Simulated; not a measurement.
The numbers below are computed, except where a source is named.
Species: Li2+. Configuration: 2s1 (not the ground configuration).

Code: a radial shooting solver on a logarithmic mesh with Libxc functionals. Model: Dirac Kohn-Sham, PBE, spin-unpolarised, spherical densities, finite nucleus; Fermi nuclear charge, rms radius 2.444 fm.

Energy parts (hartree):
total: -1.11693
kinetic: 1.10658
electron-nucleus: -2.23210
Hartree: 0.22633
exchange-correlation: -0.21774

Orbitals (lengths in bohr, moments of r in powers of bohr; <r^-3> diverges for s and p1/2):
| orbital | occ. | eigenvalue (hartree) | <r^-3> | small-component weight |
|---|---|---|---|---|
| 2s1/2 | 1 | -0.95124 | - | 2.95e-05 |

The highest occupied level is 2s1/2 at -25.884 eV. The density falls to 0.001 e/bohr^3 at r = 3.21 bohr.

The calculation behind this took 0.02 s (wall time) on one thread (processor not recorded).
